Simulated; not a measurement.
Input:

Input:
```yaml
crystal:
  periodic: [false, false, false]
  atoms:
    - {symbol: F, position_ang: [-1.17643994, -0.00568529, -0.08249748]}
    - {symbol: B, position_ang: [0.14184000, 0.35971988, 0.20792032]}
    - {symbol: O, position_ang: [1.23484493, -0.21842897, -0.03714054]}
basis:
  gaussian:
    orbitals: aug-cc-pVTZ
total_charge: -1
magnetization: {spin_polarized: true, initial_magnetization: 1}
correlation: {method: ccsd_t, electrons: outside_noble_gas}
```

### Question
Which total energy does the run end on?

### Answer
-199.75130 Eh (CCSD(T)/aug-cc-pVTZ). The basis has 138 functions.
